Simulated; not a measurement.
One geometry of Ti(C5H4CF3)Cl3 (C6H4Cl3F3Ti), several levels of theory.

```yaml
crystal:
  periodic: [false, false, false]
  atoms:
    - {symbol: Ti, position_ang: [-0.320832, -0.482261, -1.411858]}
    - {symbol: C, position_ang: [0.370363, 0.491733, 0.633031]}
    - {symbol: C, position_ang: [1.305071, 1.667811, 0.684106]}
    - {symbol: F, position_ang: [0.960848, 2.614181, -0.216869]}
    - {symbol: F, position_ang: [1.266459, 2.247444, 1.909587]}
    - {symbol: F, position_ang: [2.579469, 1.296885, 0.448332]}
    - {symbol: C, position_ang: [-1.054003, 0.569013, 0.594596]}
    - {symbol: C, position_ang: [-1.552993, -0.761331, 0.595407]}
    - {symbol: C, position_ang: [-0.439601, -1.657174, 0.659366]}
    - {symbol: C, position_ang: [0.749637, -0.885093, 0.690709]}
    - {symbol: H, position_ang: [-1.643701, 1.489397, 0.524597]}
    - {symbol: H, position_ang: [-2.606692, -1.052827, 0.506125]}
    - {symbol: H, position_ang: [-0.494964, -2.751340, 0.631797]}
    - {symbol: H, position_ang: [1.779033, -1.259878, 0.697112]}
    - {symbol: Cl, position_ang: [1.718612, -0.391071, -2.251553]}
    - {symbol: Cl, position_ang: [-1.401476, 1.169425, -2.402579]}
    - {symbol: Cl, position_ang: [-1.215250, -2.304905, -2.291896]}
basis:
  gaussian: {orbitals: def2-TZVP, fitting: {mean_field: def2-universal-jkfit}, initial_orbitals: start.molden}
hamiltonian: {xc: r2scan, dispersion: d4}
scf: {omitted_lower_state_checks: [starts]}
output: {forces: true, orbitals: {seedname: orbitals}}
```

The file start.molden holds the orbitals of an earlier run on this structure, at another level or in another basis.

```sh
$ dft run in.yaml --threads 2 --pin off --events-out ev --progress --plain --max-ram 22528MiB --backend cuda --devices 0, --max-vram 18GiB
```

It prints (some lines left out):

```
Functional definition: r2SCAN
1401 factors; integrals over basis functions are off by at most 1.6e0 eV
mean field evaluation 1: about -75125.0087 eV, gradient 1.3e1 eV
mean field evaluation 2: about -75125.1522 eV, gradient 2.1e-1 eV
mean field evaluation 4: about -75125.1564 eV, gradient 4.6e-4 eV
mean field -75125.15644083 eV, -2760.7985775405 hartree, gradient 2.5e-5 eV, S^2 0.000000; 0 other end points of the search recorded, 0 dependent functions left out
reference -75125.15645552 eV, -2760.7985780806 hartree; 70, 70 occupied and 389, 389 virtual orbitals, 1401 factors
Total energy: -75125.35214959 eV, -2760.8057697048 hartree
Atom 0 at    -0.320832    -0.482261    -1.411858 Å, force    -0.004108    -0.040012     0.077567 eV/Å
Atom 1 at     0.370363     0.491733     0.633031 Å, force    -0.156376    -0.204329     0.040587 eV/Å
Atom 2 at     1.305071     1.667811     0.684106 Å, force    -0.120706    -0.180687    -0.053280 eV/Å
Atom 3 at     0.960848     2.614181    -0.216869 Å, force     0.175708    -0.182272     0.289545 eV/Å
Atom 4 at     1.266459     2.247444     1.909587 Å, force     0.072357    -0.069257    -0.319861 eV/Å
Atom 5 at     2.579469     1.296885     0.448332 Å, force    -0.349774     0.197569     0.109083 eV/Å
Atom 6 at    -1.054003     0.569013     0.594596 Å, force     0.034512    -0.041173     0.025309 eV/Å
Atom 7 at    -1.552993    -0.761331     0.595407 Å, force     0.020726     0.046536    -0.014331 eV/Å
Atom 8 at    -0.439601    -1.657174     0.659366 Å, force     0.044913     0.041773     0.006335 eV/Å
Atom 9 at     0.749637    -0.885093     0.690709 Å, force    -0.050637    -0.005872    -0.004948 eV/Å
Atom 10 at    -1.643701     1.489397     0.524597 Å, force     0.318393    -0.490150     0.030205 eV/Å
Atom 11 at    -2.606692    -1.052827     0.506125 Å, force     0.559542     0.160340     0.034261 eV/Å
Atom 12 at    -0.494964    -2.751340     0.631797 Å, force     0.033048     0.591525     0.002566 eV/Å
Atom 13 at     1.779033    -1.259878     0.697112 Å, force    -0.546973     0.199641    -0.015672 eV/Å
Atom 14 at     1.718612    -0.391071    -2.251553 Å, force     0.030526    -0.007185    -0.068506 eV/Å
Atom 15 at    -1.401476     1.169425    -2.402579 Å, force    -0.038130     0.043070    -0.071589 eV/Å
Atom 16 at    -1.215250    -2.304905    -2.291896 Å, force    -0.023021    -0.059516    -0.067270 eV/Å
Dipole moment:    -0.300583    -0.353925     0.706208 e Å
Checks for a lower state left out: starts
```

It took 3.3 s on 2 threads of AMD EPYC 7R13 on a shared host and a share (18 GiB) of an NVIDIA H100 80GB HBM3, peak host memory 0.92 GiB.

The first input with `hamiltonian: {xc: pbe0, dispersion: d4}` (abridged; 3.1 s):

```
Functional definition: PBE0
mean field -75101.59836186 eV, -2759.9328341066 hartree, gradient 7.7e-5 eV, S^2 0.000000
Total energy: -75102.22527760 eV, -2759.9558728350 hartree
Atom 0 force     0.000086    -0.038595     0.169674 eV/Å
Atom 1 force    -0.274101    -0.344913    -0.039823 eV/Å
Atom 2 force     0.127663     0.171788    -0.027672 eV/Å
Atom 3 force     0.288664    -0.495727     0.584178 eV/Å
Atom 4 force     0.081050    -0.264517    -0.701239 eV/Å
Atom 5 force    -0.752923     0.310562     0.185356 eV/Å
Atom 6 force     0.157506    -0.222018    -0.041855 eV/Å
Atom 7 force     0.227600     0.111054    -0.088940 eV/Å
Atom 8 force     0.065601     0.248104    -0.074701 eV/Å
Atom 9 force    -0.247972     0.083847    -0.092727 eV/Å
Atom 10 force     0.325719    -0.512393     0.031559 eV/Å
Atom 11 force     0.582712     0.168543     0.042897 eV/Å
Atom 12 force     0.035558     0.611969     0.005277 eV/Å
Atom 13 force    -0.569397     0.203089    -0.012342 eV/Å
Atom 14 force    -0.139404    -0.024326     0.011830 eV/Å
Atom 15 force     0.045395    -0.088314     0.027306 eV/Å
Atom 16 force     0.046241     0.081847     0.021222 eV/Å
Dipole moment:    -0.308568    -0.362385     0.743979 e Å
Checks for a lower state left out: starts
```

First input, but with `hamiltonian: {xc: pbe, dispersion: d4}`, `output: {orbitals: {seedname: orbitals}}` (abridged; 2.5 s):

```
Functional definition: PBE
mean field -75098.18425806 eV, -2759.8073681061 hartree, gradient 1.3e-5 eV, S^2 0.000000
Total energy: -75098.90203121 eV, -2759.8337457829 hartree
Checks for a lower state left out: starts
```

First input, but with `gaussian: {orbitals: STO-3G}`, `hamiltonian: {xc: hf}`, `output: {orbitals: {seedname: orbitals}}` (abridged; 1.9 s, on the CPU threads alone):

```
Functional definition: HF
mean field -74145.60465572 eV, -2724.8007134019 hartree, gradient 2.2e-5 eV, S^2 0.000000
Total energy: -74145.60465572 eV, -2724.8007134019 hartree
Checks for a lower state left out: starts
```

First input, but with `gaussian: {orbitals: def2-SVP, initial_orbitals: start.molden}`, `hamiltonian: {xc: pbe, dispersion: d4}`, `output: {orbitals: {seedname: orbitals}}` (abridged; 8.1 s, on the CPU threads alone):

```
Functional definition: PBE
mean field -75065.66840044 eV, -2758.6124323787 hartree, gradient 1.9e-5 eV, S^2 0.000000
Total energy: -75066.38621673 eV, -2758.6388116408 hartree
Checks for a lower state left out: starts
```

First input, but with `hamiltonian: {xc: {name: r2SCANh}, dispersion: d4}`, `output: {orbitals: {seedname: orbitals}}` (abridged; 2.9 s):

```
Functional definition: r2SCANh
mean field -75123.73874574 eV, -2760.7464782071 hartree, gradient 1.6e-5 eV, S^2 0.000000
Total energy: -75123.94894828 eV, -2760.7542030079 hartree
Checks for a lower state left out: starts
```

First input, but with `hamiltonian: {xc: hf}`, `output: {orbitals: {seedname: orbitals}}` (abridged; 1.8 s):

```
Functional definition: HF
mean field -74973.07184840 eV, -2755.2095718554 hartree, gradient 2.1e-5 eV, S^2 0.000000
Total energy: -74973.07184840 eV, -2755.2095718554 hartree
Checks for a lower state left out: starts
```

Geometry: PBE-D4/def2-SVP.

Single mean-field runs in def2-TZVP are fitted with def2-universal-jkfit.
